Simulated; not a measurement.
At I, configuration [Xe] 4f14 5d8 6s2 6p5 5f2 (not the ground configuration). Method: Dirac Kohn-Sham, OLYP, spin-unpolarised, spherical densities, point nucleus; open shells fill j = l - 1/2 first; computed with a radial shooting solver on a logarithmic mesh with Libxc functionals.

Unscreened Slater integrals over Kohn-Sham orbitals (eV). Large and small components are both included.

integral,value
"F0(5f5/2,5f5/2)",2.6841
"F2(5f5/2,5f5/2)",1.0647
"F4(5f5/2,5f5/2)",0.65041
"F0(5f5/2,6p3/2)",4.1753
"F2(5f5/2,6p3/2)",1.1488
"G2(5f5/2,6p3/2)",0.82420
"G4(5f5/2,6p3/2)",0.55316
"F0(5f5/2,6p1/2)",4.2584
"G2(5f5/2,6p1/2)",0.81183
"F0(5f5/2,6s1/2)",4.3496
"G3(5f5/2,6s1/2)",0.61951
"F0(6p3/2,6p3/2)",10.623
"F2(6p3/2,6p3/2)",5.8087
"F0(6p3/2,6p1/2)",11.164
"G2(6p3/2,6p1/2)",5.8844
"F0(6p3/2,6s1/2)",11.740
"G1(6p3/2,6s1/2)",7.0464
"F0(6p1/2,6p1/2)",11.835
"F0(6p1/2,6s1/2)",12.569
"G1(6p1/2,6s1/2)",8.5286
"F0(6s1/2,6s1/2)",13.507

Cost: the calculation behind this took 0.48 s of wall time on one thread (processor not recorded).
